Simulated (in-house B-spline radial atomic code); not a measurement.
Ionising Pa⁵⁺ with different functionals

Computed with a B-spline radial code for spherical atoms: four-component Dirac-Coulomb Hamiltonian, Fermi nucleus of rms radius 5.69952 fm, spin-restricted, spherical fractional occupations for the functionals, and exact exchange of hybrids averaged over the configuration. The ionisation energy is the difference of two self-consistent energies, [Xe] 4f14 5d10 6s2 6p6 → [Xe] 4f14 5d10 6s2 6p5, without Breit or QED terms; ε is the level of the shell that loses the electron (mean over j). The electron is taken from both j subshells in proportion to 2j + 1, so the result is a j average, not the step between ground levels.

```
   method                    rung  ΔSCF (eV)  -ε(6p) (eV)
    B3LYP           global hybrid          ?            ?
BHandHLYP           global hybrid          ?            ?
    wB97X  range-separated hybrid      76.79        74.77
CAM-B3LYP  range-separated hybrid      77.05        73.86
```

(1) What does B3LYP give?

(2) What does BHandHLYP give?

(3) Among the functionals, which spreads more, the ΔSCF values or the orbital energies?

(4) How do they compare with the NIST value?

Results:

(1) ΔSCF 77.06 eV, and -ε(6p) = 72.04 eV.

(2) ΔSCF 76.96 eV, and -ε(6p) = 74.00 eV.

(3) The orbital energies: ΔSCF values span about 0.28 eV and the orbital energies 2.73 eV; here energy differences depend much less on the functional than eigenvalues do.

(4) NIST lists 72 eV ± 2 (tabulated theory, ground level to ground level). Errors run from +4.79 to +5.06 eV. The correlated functionals all miss on the same side by more than they spread, so the cause is common to them (Breit-QED terms, spin polarisation, the choice among j levels, multiplet and fine-structure energies, or a listed next ion that isn't the cheapest removal here) and closeness doesn't rank the functionals.

Timing: 4 timed runs behind this took 4.2 to 17 s of wall time each, on one thread (processor not recorded).
